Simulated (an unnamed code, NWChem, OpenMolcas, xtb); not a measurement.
Ligand exchange: NH3 + B(CH3)2(SiH3) → SiH4 + B(CH3)2(NH2)

Species: NH3 `N`, singlet; B(CH3)2(SiH3), singlet; SiH4 (silane) `[SiH4]`, singlet; B(CH3)2(NH2), singlet. The partners trade NH2 for SiH3: H–NH2 and B–SiH3 bonds give way to H–SiH3 and B–NH2.

Shapes, held fixed at every level: PBE0-D4/def2-TZVP. Programs: unnamed code, NWChem 7.3.0, OpenMolcas 26.06, xtb 6.7.1. A level may come from different programs for different species; with the same settings they agree closely. The zero-point and thermal change to 298 K, harmonic and unscaled (PBE0-D4/def2-TZVP), is -1.1 kJ/mol.

| level | kind | ΔH(298 K) (kJ/mol) | less CCSD(T)/CBS estimate |
| --- | --- | --- | --- |
| GFN2-xTB | semi-empirical | -191.3 | -37.1 |
| HF/def2-TZVPP | Hartree–Fock | -167.5 | -13.3 |
| B3LYP/6-31G* (spherical functions) | global hybrid | -169.3 | -15.1 |
| PBE0-D4/def2-TZVPP | global hybrid | -149.2 | +5.0 |
| wB97X-V/def2-TZVPP | range-separated hybrid | -155.0 | -0.8 |
| CCSD/def2-SVP | coupled cluster or CI | -176.4 | -22.2 |
| CCSD(T)/def2-TZVPP | coupled cluster or CI | -157.7 | -3.5 |
| CCSD/def2-TZVPP | coupled cluster or CI | -158.6 | -4.4 |
| CCSD(T)/CBS estimate | coupled cluster or CI | -154.2 | 0.0 |

The highest level, CCSD(T)/CBS estimate, gives ΔH(298 K) = -154.2 kJ/mol; the levels span -191.3 to -149.2. The column of differences is taken from that level and isn't an error. No measured value is set beside it here. The CBS estimate extrapolates MP2 from def2-TZVPP and def2-QZVPP and adds CCSD(T) − MP2 in the triple-zeta set, cores frozen.

Cost: PBE0-D4/def2-TZVP vibrational analysis in the unnamed code (4 runs, 4 to 13 atoms), 7.5 s to 3.2 min each on 2 to 4 threads. Each time covers all that its run computed. Some hosts were shared, and the unnamed code was a development build.
